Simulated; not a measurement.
Gas-phase electronic energies from the program, PBE0-D4/def2-TZVP geometries. CCSD(T)/CBS is the MP2 limit (def2-TZVPP, def2-QZVPP) plus CCSD(T) − MP2 in def2-TZVPP, frozen cores. This one scheme is used for every species. DFT in def2-TZVPP. B3LYP here is the variant with VWN-RPA as its local correlation; programs differ in this. For Ga, Se outer-core shells are correlated without core-valence functions, which leaves a few kJ/mol of doubt a bond. Scalar relativity is left out up to krypton. One conformer a species, not always the lowest. Close contacts that the SMILES don't draw, and that count in the energies: Ga···O 2.18 Å in `C=C(O)[Se][GaH2]`.

Reaction (substitution at a C–B bond): `C=C(O)BCl` + `[GaH2][SeH]` → `C=C(O)[Se][GaH2]` + `BCl`

```csv
level,ΔE (kJ/mol)
PBE-D4,74.9
B3LYP-D4,72.9
ωB97M-V,67.3
HF/def2-TZVPP,80.0
```

Question: What does CCSD(T)/CBS give? (Estimate.)

Answer: Computed: +66.4 kJ/mol. The listed levels differ from it by 8.5, 6.5, 0.9, 13.6 kJ/mol.

Largest T1 diagnostic among the species: 0.013.

In def2-TZVPP, CCSD(T) changes the Hartree–Fock value by −16.9 kJ/mol (the triples alone add −2.3 kJ/mol) and MP2 changes it by −23.4 kJ/mol. The D4 term adds −8.6 kJ/mol with B3LYP and −4.4 kJ/mol with PBE0; it sums over pairs of atoms, weighted by their polarisabilities, and B3LYP, whose exchange is more repulsive, gets the larger term.

CCSD(T)/CBS has its own doubt, a few kJ/mol and more with outer-core shells, so smaller differences from it don't rank the levels.

Wall-clock times of runs on species here (4 to 10 atoms): PBE-D4/def2-TZVPP single point (4 runs), 0.6 to 5 s each; PBE0-D4/def2-TZVP vibrational analysis (3 runs), 3.1 to 97 s each. They ran on 2 threads of AMD EPYC 7R13 or Intel Xeon 6975P-C (where recorded). Some hosts were shared, and the program was a development build.
